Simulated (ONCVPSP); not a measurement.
# Logarithmic derivatives: No, ONCV

ONCVPSP 4.0.1 input, shortened (lines: element, Z, core and valence counts, functional; n l f; lmax; l rc ep ncon nbas qcut; lloc lpopt rc5 dvloc0; l nproj debl; icmod fcfact rcfact), LDA (Perdew-Wang 92), scalar-relativistic:

```
  No 102.00   13    5  -001012      upf
    1    0    2.00
    2    0    2.00
    2    1    6.00
    3    0    2.00
    3    1    6.00
    3    2   10.00
    4    0    2.00
    4    1    6.00
    4    2   10.00
    4    3   14.00
    5    0    2.00
    5    1    6.00
    5    2   10.00
    5    3   14.00
    6    0    2.00
    6    1    6.00
    6    2    0.50
    7    0    1.50
    3
    0    2.20    0.00    4    7    5.70
    1    1.45    0.00    4    9    5.10
    2    4.00    0.00    4    9    4.00
    3    1.15    0.00    5   10   17.70
    4    4    0.95    0.00
    0    2    1.20
    1    2    0.90
    2    2    2.20
    3    3    1.50
    0    0.00    0.00
```

In the p channel the program set the typed energies aside and used -0.956, 0.250 Ha.

The phase is arctan(r·R′/R) of the radial function R(r), unwrapped; energies in Ha, scanned from -4 to 5 Ha. A pole is an energy at which the radial function vanishes at the test radius. The pseudo phase is shifted by a multiple of π to meet the all-electron one at the reference energy, and phase errors are pseudo minus all-electron; the curves can meet again beyond the range given. Levels narrower than the energy grid can be missing from the lists of poles. Where the grid stepped over a known ghost or core level, its pole and its step of π were put in at the level’s energy.

**Question.** For each channel, where are the poles, and over which energies does the pseudopotential scatter like the atom?

**Answer.**

```csv
channel,radius (bohr),reference energy (Ha),"poles, all-electron","poles, pseudo",unbroken range about the reference energy with phases within 0.05 rad,phase error 1 Ha above the reference energy (rad)
s,2.23,-0.17,"-2.26, 3.12","-3.93, -2.26, 3.07",-3.9 to 4.9,-0.001
p,1.47,-0.96,2.84,"2.48, 3.02",below 2.5,+0.000
d,4.06,-0.02,"0.13, 1.39, 3.53","0.14, 1.41, 3.66",below 0.4,+0.013
f,1.17,-0.22,2.00,2.00,the whole range,+0.000
```

Note: ghosts flagged at negative energy: s at -107.0 eV; GHOST(+) flagged for d at 32.7 eV, p at 71.0 eV. A true bound ghost makes a file unfit for plane-wave use.

Phases in the p channel:

```tsv
E (Ha)	all-electron	pseudo
-3.98	1.050	1.048
-3.74	1.002	1.000
-3.50	0.943	0.942
-3.26	0.869	0.868
-3.02	0.775	0.773
-2.78	0.651	0.650
-2.54	0.490	0.489
-2.30	0.283	0.282
-2.06	0.033	0.032
-1.82	-0.240	-0.240
-1.58	-0.498	-0.498
-1.34	-0.714	-0.714
-1.10	-0.884	-0.884
-0.86	-1.014	-1.014
-0.62	-1.114	-1.114
-0.38	-1.193	-1.193
-0.14	-1.255	-1.255
0.10	-1.306	-1.306
0.34	-1.348	-1.348
0.58	-1.383	-1.383
0.82	-1.414	-1.414
1.06	-1.440	-1.440
1.30	-1.463	-1.464
1.54	-1.484	-1.485
1.78	-1.503	-1.504
2.02	-1.520	-1.522
2.26	-1.536	-1.541
2.50	-1.551	-1.576
2.74	-1.565	-4.686
2.98	-1.579	-4.710
3.22	-1.591	-4.725
3.46	-1.604	-4.738
3.70	-1.616	-4.751
3.94	-1.629	-4.763
4.18	-1.641	-4.775
4.42	-1.653	-4.787
4.66	-1.666	-4.799
4.90	-1.679	-4.812
```

Time and hardware: the ONCVPSP run behind this needed 9.6 s (wall time) on one thread (processor not recorded).
